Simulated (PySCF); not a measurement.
A survey of 17O NMR shifts

All values are calculated (PySCF 2.14): geometry: GFN2-xTB, GIAO PBE0/pcSseg-1 shieldings. Non-relativistic Hamiltonian, gas phase, equivalent nuclei averaged, single conformer.

Shieldings were converted by a linear fit to measured shifts: 17O (scatter 10.7 ppm rms, 12.2 ppm with the 3 outliers that the fit left out vs liquid water, solution or neat liquid). Occasional misses reach two or three times the rms, and more in compound classes unlike the fitted ones.

Question: Give the 17O shifts of `COCC=O`, `C[S@](=O)CCC(=O)O`, `O=S1(=O)CC=CC1`, `C[C@@H]1CCS(=O)(=O)[C@@H]1C`.

Answer: 
```csv
compound,environment,δ (ppm)
[CH3:1][O:2][CH2:3][CH:4]=[O:5],O5: aldehyde oxygen,619.0
[CH3:1][O:2][CH2:3][CH:4]=[O:5],O2: ether oxygen,-27.4
[CH3:1][S@:2](=[O:3])[CH2:4][CH2:5][C:6](=[O:7])[OH:8],O7: carbonyl oxygen,361.5
[CH3:1][S@:2](=[O:3])[CH2:4][CH2:5][C:6](=[O:7])[OH:8],O8: acid hydroxyl oxygen,149.3
[CH3:1][S@:2](=[O:3])[CH2:4][CH2:5][C:6](=[O:7])[OH:8],O3: S=O oxygen,-4.2
O=S1(=O)CC=CC1,S=O oxygen (×2),174.4
[CH3:1][C@@H:2]1[CH2:3][CH2:4][S:5](=[O:6])(=[O:7])[C@@H:8]1[CH3:9],O6: S=O oxygen,172.7
[CH3:1][C@@H:2]1[CH2:3][CH2:4][S:5](=[O:6])(=[O:7])[C@@H:8]1[CH3:9],O7: S=O oxygen,168.6
```

Question: Match the shifts 623.1, 542.6, 172.8, 138.0, 92.2, -18.1 ppm to `FC(F)(F)C1(F)CO[SiH2]OC1`, `CS(=O)(=O)C1=CC1`, `C=CCCS(=O)(=O)CC`, `FC(F)(F)[C@]1(F)C=COC1`, `C/N=C\[C@H](C)C(=O)C[SiH3]`, `O=Cc1ccnnn1`.

Answer: 623.1: O=Cc1ccnnn1 (aldehyde oxygen); 542.6: C/N=C\[C@H](C)C(=O)C[SiH3] (ketone oxygen); 172.8: CS(=O)(=O)C1=CC1 (S=O oxygen); 138.0: C=CCCS(=O)(=O)CC (S=O oxygen); 92.2: FC(F)(F)[C@]1(F)C=COC1 (ether oxygen); -18.1: FC(F)(F)C1(F)CO[SiH2]OC1 (oxygen bonded to C, Si, in a 6-membered ring).

In solution the two oxygens of a carboxylic acid give one averaged line by proton exchange, and hydrogen bonding shields acid and N–H amide carbonyl oxygens by tens of ppm; neither is in these numbers.

Cost: 10 timed runs behind this (PBE0/pcSseg-1 NMR shielding; inputs of 11 to 22 atoms) took 12 to 92 s of wall time each (median 33 s), on one thread of various AMD EPYC, Arm Neoverse and Intel Xeon processors (where recorded). Some hosts were shared, so the times are rough.
